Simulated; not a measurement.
Values are calculated unless marked as measured or tabulated.
Ir2+, configuration [Xe] 4f14 5d7 (the NIST ground configuration).

Level of theory: Dirac Kohn-Sham, AM05, spin-unpolarised, spherical densities, finite nucleus; open shells fill j = l - 1/2 first; Fermi nuclear charge, rms radius 5.4032 fm (a radial shooting solver on a logarithmic mesh with Libxc functionals).

Energy parts (hartree):
total: -17843.9000
kinetic: 20317.8917
electron-nucleus: -44734.8119
Hartree: 6911.6564
exchange-correlation: -338.6362

Orbitals (lengths in bohr, moments of r in powers of bohr; r(max) is where P^2 peaks):
[
 {"orbital": "1s1/2", "occ.": "2", "eigenvalue (hartree)": "-2790.827", "<r^2>": "0.0004202", "<r>": "0.01745", "r(max)": "0.01083", "<r^4>": "4.824e-07"},
 {"orbital": "2s1/2", "occ.": "2", "eigenvalue (hartree)": "-488.4554", "<r^2>": "0.006368", "<r>": "0.07301", "r(max)": "0.06255", "<r^4>": "0.00007100"},
 {"orbital": "2p1/2", "occ.": "2", "eigenvalue (hartree)": "-468.1545", "<r^2>": "0.004520", "<r>": "0.06019", "r(max)": "0.04621", "<r^4>": "0.00004238"},
 {"orbital": "2p3/2", "occ.": "4", "eigenvalue (hartree)": "-408.4205", "<r^2>": "0.005713", "<r>": "0.06850", "r(max)": "0.05337", "<r^4>": "0.00006399"},
 {"orbital": "3s1/2", "occ.": "2", "eigenvalue (hartree)": "-114.7091", "<r^2>": "0.04145", "<r>": "0.1901", "r(max)": "0.1761", "<r^4>": "0.002600"},
 {"orbital": "3p1/2", "occ.": "2", "eigenvalue (hartree)": "-105.5716", "<r^2>": "0.03787", "<r>": "0.1802", "r(max)": "0.1645", "<r^4>": "0.002275"},
 {"orbital": "3p3/2", "occ.": "4", "eigenvalue (hartree)": "-92.49497", "<r^2>": "0.04436", "<r>": "0.1955", "r(max)": "0.1791", "<r^4>": "0.003085"},
 {"orbital": "3d3/2", "occ.": "4", "eigenvalue (hartree)": "-77.15569", "<r^2>": "0.03415", "<r>": "0.1705", "r(max)": "0.1397", "<r^4>": "0.002063"},
 {"orbital": "3d5/2", "occ.": "6", "eigenvalue (hartree)": "-74.32710", "<r^2>": "0.03592", "<r>": "0.1752", "r(max)": "0.1437", "<r^4>": "0.002262"},
 {"orbital": "4s1/2", "occ.": "2", "eigenvalue (hartree)": "-24.94433", "<r^2>": "0.2027", "<r>": "0.4235", "r(max)": "0.3979", "<r^4>": "0.05956"},
 {"orbital": "4p1/2", "occ.": "2", "eigenvalue (hartree)": "-21.08525", "<r^2>": "0.2075", "<r>": "0.4268", "r(max)": "0.3965", "<r^4>": "0.06410"},
 {"orbital": "4p3/2", "occ.": "4", "eigenvalue (hartree)": "-17.98493", "<r^2>": "0.2415", "<r>": "0.4607", "r(max)": "0.4270", "<r^4>": "0.08666"},
 {"orbital": "4d3/2", "occ.": "4", "eigenvalue (hartree)": "-11.63932", "<r^2>": "0.2581", "<r>": "0.4721", "r(max)": "0.4211", "<r^4>": "0.1066"},
 {"orbital": "4d5/2", "occ.": "6", "eigenvalue (hartree)": "-11.06357", "<r^2>": "0.2704", "<r>": "0.4834", "r(max)": "0.4307", "<r^4>": "0.1170"},
 {"orbital": "5s1/2", "occ.": "2", "eigenvalue (hartree)": "-4.23187", "<r^2>": "1.077", "<r>": "0.9791", "r(max)": "0.8917", "<r^4>": "1.694"},
 {"orbital": "5p1/2", "occ.": "2", "eigenvalue (hartree)": "-3.01712", "<r^2>": "1.282", "<r>": "1.065", "r(max)": "0.9470", "<r^4>": "2.490"},
 {"orbital": "4f5/2", "occ.": "6", "eigenvalue (hartree)": "-2.98410", "<r^2>": "0.3462", "<r>": "0.5315", "r(max)": "0.3921", "<r^4>": "0.2575"},
 {"orbital": "4f7/2", "occ.": "8", "eigenvalue (hartree)": "-2.86935", "<r^2>": "0.3566", "<r>": "0.5392", "r(max)": "0.3969", "<r^4>": "0.2742"},
 {"orbital": "5p3/2", "occ.": "4", "eigenvalue (hartree)": "-2.51549", "<r^2>": "1.534", "<r>": "1.164", "r(max)": "1.029", "<r^4>": "3.585"},
 {"orbital": "5d3/2", "occ.": "4", "eigenvalue (hartree)": "-0.92094", "<r^2>": "2.971", "<r>": "1.593", "r(max)": "1.274", "<r^4>": "15.62"},
 {"orbital": "5d5/2", "occ.": "3", "eigenvalue (hartree)": "-0.87235", "<r^2>": "3.183", "<r>": "1.648", "r(max)": "1.314", "<r^4>": "17.97"}
]

The highest occupied level is 5d5/2 at -23.738 eV. The electron density at the nucleus is 1.815e+06 e/bohr^3. The density falls to 0.001 e/bohr^3 at r = 3.60 bohr. Summed over all electrons, <r^2> = 42.39 bohr^2, which gives a Langevin (diamagnetic) susceptibility term of -33.6 x 10^-6 cm^3/mol. For comparison, the ionisation energy in NIST's Atomic Spectra Database is 28 eV (theoretical). In exact Kohn-Sham theory the highest level is minus the ionisation energy, but local and semilocal functionals leave it too shallow, through self-interaction and a potential that decays too fast; potentials with the right tail come closer.

Beside tabulated values, note that spin-unpolarised runs miss the spin-polarisation part of the exchange energy of open shells.

Time and hardware: the run behind this took 0.22 s (wall time) on one thread (processor not recorded).
